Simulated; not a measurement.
`[CH3][GeH]([F])[SiH3]` + `C#CO[SiH2]F` → `C#[C][GeH]([CH3])[F]` + `F[SiH2]O[SiH3]`  (redistribution)

Computed with an electronic-structure code on PBE0-D4/def2-TZVP structures; ΔE is electronic, products minus reactants. CBS: MP2 limit from def2 TZ/QZ plus the TZ coupled-cluster correction, frozen cores. DFT in def2-TZVPP. B3LYP here is the variant with VWN-RPA as its local correlation; programs differ in this. For Ge outer-core shells are correlated without core-valence functions, which leaves a few kJ/mol of doubt a bond. Scalar relativity is left out up to krypton. Each species was taken in one conformer, which may not be the lowest.

`[CH3][GeH]([F])[SiH3]`:

Z-matrix (Å, degrees):
```
C
Ge 1 1.944
H 1 1.090 2 110.1
H 1 1.092 2 110.2 3 -120.2
H 1 1.091 2 109.6 3 120.0
F 2 1.757 1 105.5 3 -62.4
Si 2 2.388 1 115.0 3 53.7
H 2 1.543 1 111.4 3 -175.6
H 7 1.485 2 110.3 1 -174.7
H 7 1.486 2 109.6 1 -53.7
H 7 1.488 2 109.0 1 65.5
```

`C#CO[SiH2]F`:

```xyz
8

C    -0.679   -2.082   -0.672
C    -0.129   -1.242   -0.019
O     0.469   -0.344    0.696
Si    0.358    1.279    0.332
F     1.229    1.983    1.449
H    -1.160   -2.838   -1.243
H    -1.045    1.715    0.451
H     0.957    1.528   -0.992
```

`C#[C][GeH]([CH3])[F]`:

```xyz
10

C     0.435    1.510   -2.180
C     0.152    1.109   -1.079
Ge   -0.243    0.444    0.654
C     0.077   -1.457    0.774
F    -1.953    0.687    0.883
H     0.675    1.869   -3.155
H     0.448    1.300    1.721
H     1.135   -1.669    0.616
H    -0.219   -1.823    1.757
H    -0.506   -1.971    0.009
```

`F[SiH2]O[SiH3]`:

Z-matrix (Å, degrees):
```
Si
O 1 1.616
F 1 1.594 2 109.6
H 1 1.480 2 110.5 3 117.7
H 1 1.476 2 108.7 3 -117.5
Si 2 1.641 1 148.9 3 -67.9
H 6 1.483 2 109.6 1 90.2
H 6 1.486 2 109.9 1 -30.3
H 6 1.482 2 108.1 1 -150.1
```

| level | ΔE (kJ/mol) | difference from CCSD(T)/CBS |
| --- | --- | --- |
| PBE0-D4 | -187.8 | 35.6 |
| B3LYP-D4 | -203.2 | 20.2 |
| PBE | -173.9 | 49.5 |
| BLYP | -193.3 | 30.1 |
| r2SCAN | -200.8 | 22.6 |
| r2SCANh | -203.1 | 20.3 |
| CAM-B3LYP | -210.7 | 12.7 |
| MP2/def2-TZVPP | -236.2 | -12.8 |
| HF/CBS(def2) | -242.8 | -19.4 |
| MP2/CBS(def2) | -234.5 | -11.1 |
| CCSD(T)/CBS | -223.4 | 0 |

**Question.** What do rigid-rotor, harmonic-oscillator terms from PBE0-D4/def2-TZVP frequencies (298.15 K, 1 bar) make of the CCSD(T)/CBS value? (An estimate is asked.)

**Answer.** The program gave: ΔZPE = +3.3 kJ/mol, ΔH = -220.5 kJ/mol, ΔS = 6 J/(mol·K), ΔG = -222.4 kJ/mol. Modes under 50 cm⁻¹ make the entropy rough.

Largest T1 diagnostic among the species: 0.013.

In def2-TZVPP, CCSD(T) changes the Hartree–Fock value by +15.7 kJ/mol (the triples alone add +2.8 kJ/mol) and MP2 by +4.6 kJ/mol. Leaving LDA and LC-ωPBE aside and taking each functional with its dispersion term where it has one, the values, not all of them listed here, spread over 45.6 kJ/mol, from BHLYP-D4 to PBE-D4. LDA lies +8.6 kJ/mol from PBE without D4. From BLYP to BHLYP (50 % exact exchange), in def2-TZVPP and without D4, ΔE moves by −26.5 kJ/mol.

Wall times of runs on species here (8 to 11 atoms): PBE-D4/def2-TZVPP single point (4 runs), 2.4 to 14 s each; PBE0-D4/def2-TZVPP single point (4 runs), 3.1 to 11 s each; B3LYP-D4/def2-TZVPP single point (4 runs), 4.8 to 17 s each; LC-wPBE/def2-TZVPP single point (2 runs), 2.6 to 15 s each; PBE0-D4/def2-TZVP vibrational analysis (4 runs), 2.1 to 4.3 min each; CCSD(T)/def2-TZVPP single point (4 runs), 67 s to 3.7 min each. They ran on 2 to 4 threads of Arm Neoverse V1 or Intel Xeon at 2.5 GHz (where recorded). Some hosts were shared, so the times are rough. The program was a development build.
